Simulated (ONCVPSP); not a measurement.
**Ge: what ONCVPSP 4.0.1 does with a changed input**

Command:

```bash
oncvpsp.x < Ge.dat > Ge.out
```

Input:

```
# ATOM AND REFERENCE CONFIGURATION
# atsym  z   nc   nv     iexc    psfile
  Ge 32.00    6    2  -001012      upf
#
#   n    l    f
    1    0    2.00
    2    0    2.00
    2    1    6.00
    3    0    2.00
    3    1    6.00
    3    2   10.00
    4    0    2.00
    4    1    2.00
#
# PSEUDOPOTENTIAL AND OPTIMIZATION
# lmax
    1
#
#   l,   rc,      ep,       ncon, nbas, qcut
    0    1.45    0.00    4    8    3.60
    1    2.20    0.00    4   14    3.40
#
# LOCAL POTENTIAL
# lloc, lpopt,  rc(5),   dvloc0
    4    5    1.40    3.00
#
# VANDERBILT-KLEINMAN-BYLANDER PROJECTORs
# l, nproj, debl
    0    3    3.10
    1    2    3.50
#
# MODEL CORE CHARGE
# icmod, fcfact, rcfact
    1    0.35    0.00
#
# LOG DERIVATIVE ANALYSIS
# epsh1, epsh2, depsh
   -2.00    5.00    0.02
#
# OUTPUT GRID
# rlmax, drl
    6.00    0.01
#
# TEST CONFIGURATIONS
# ncnf
    4
# nvcnf
#   n    l    f
    2
    4    0    2.00
    4    1    1.00
#
    2
    4    0    2.00
    4    1    0.00
#
    2
    4    0    1.00
    4    1    0.00
#
    2
    4    0    2.00
    4    1    1.50
#
```

This is an input that runs to its end, with one change: nbas of l = 1 set to 14. The unchanged file is no sound one. Note: ghosts flagged at negative energy: s at -147.6 eV; GHOST(+) flags only above 600 eV. A true bound ghost makes a file unfit for plane-wave use.

Question: How does the run end?

Answer: The program refuses the input: "test_data: must have ncon+3 <= nbas <= ncon+5, l= 1".

```
ONCVPSP  (Optimized Norm-Conservinng Vanderbilt PSeudopotential)
scalar-relativistic version 4.0.1

test_data: must have ncon+3 <= nbas <= ncon+5, l=   1
 for nproj=2
ERROR: test_data found   1 ERROR; stopping
```
